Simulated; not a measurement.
Reactions of CH$_{3}$FMoO$_{3}$, SMILES `C[O][Mo](=[O])(=[O])[F]`.

Program: an electronic-structure code. Geometries: PBE0-D4/def2-TZVP. ΔE: electronic, gas phase. CCSD(T)/CBS is the MP2 limit (def2-TZVPP, def2-QZVPP) plus CCSD(T) − MP2 in def2-TZVPP, frozen cores. This one scheme is used for every species. DFT in def2-TZVPP. def2 core potentials past Kr. For Ga, Mo, Sc, Zr outer-core shells are correlated without core-valence functions, which leaves a few kJ/mol of doubt a bond. Scalar relativity is left out up to krypton. Each species was taken in one conformer, which may not be the lowest.

| reaction | B2PLYP (kJ/mol) | PBE0-D4 (kJ/mol) | LDA (SPW92) (kJ/mol) | CCSD(T)/CBS(def2) (kJ/mol) |
| --- | --- | --- | --- | --- |
| `C[O][Mo](=[O])(=[O])[F]` + `C[NH][AlH][SH]` → `C[N](C)[AlH][SH]` + `[O]=[Mo](=[O])([OH])[F]` | -8 | -14 | -20 | -13 |
| `C[O][Mo](=[O])(=[O])[F]` + `[F][Ga]([F])[SH]` → `[O]=[Mo](=[O])([F])[F]` + `C[O][Ga]([F])[SH]` | 21 | 19 | 18 | 19 |
| `C[O][Mo](=[O])(=[O])[F]` + `C#[C][Zr]([OH])([OH])[F]` → `C#[C][Zr]([OH])([F])[O]C` + `[O]=[Mo](=[O])([OH])[F]` | 2 | 1 | 2 | 3 |
| `C[O][Mo](=[O])(=[O])[F]` + NH₃ → `[NH2][Mo](=[O])(=[O])[F]` + CH₃OH | 39 | 34 | 34 | 35 |
| `C[O][Mo](=[O])(=[O])[F]` + CH₄ → `[CH3][Mo](=[O])(=[O])[F]` + CH₃OH | 129 | 119 | 127 | 115 |
| `C[O][Mo](=[O])(=[O])[F]` + HCl → `[O]=[Mo](=[O])([F])[Cl]` + CH₃OH | -14 | -14 | -6 | -15 |
| `C[O][Mo](=[O])(=[O])[F]` + H₂O → `[O]=[Mo](=[O])([OH])[F]` + CH₃OH | 15 | 14 | 15 | 18 |
| `C[O][Mo](=[O])(=[O])[F]` + `CNC` → `C[N](C)[Mo](=[O])(=[O])[F]` + CH₃OH | 16 | 11 | 9 | 5 |
| `C[O][Mo](=[O])(=[O])[F]` + H–F → `[O]=[Mo](=[O])([F])[F]` + CH₃OH | -8 | -7 | -3 | 0 |
| `C[O][Mo](=[O])(=[O])[F]` + `[OH][Sc]([Cl])[Cl]` → `[O]=[Mo](=[O])([OH])[F]` + `C[O][Sc]([Cl])[Cl]` | 3 | 2 | 1 | 3 |

Largest T1 diagnostic: 0.025, for `[O]=[Mo](=[O])([OH])[F]`.

Wall times of runs on species here (2 to 13 atoms): PBE0-D4/def2-TZVPP single point (22 runs), 0.15 to 16 s each on 2 to 4 threads, plus one NVIDIA H100 GPU for 3 of the runs; PBE0-D4/def2-TZVP vibrational analysis (21 runs), 0.8 s to 5.3 min each on 2 to 4 threads, plus one NVIDIA H100 GPU for 3 of the runs. They ran on various AMD EPYC and Arm Neoverse processors (where recorded). Some hosts and some GPUs were shared, so the times are rough. The program was a development build.
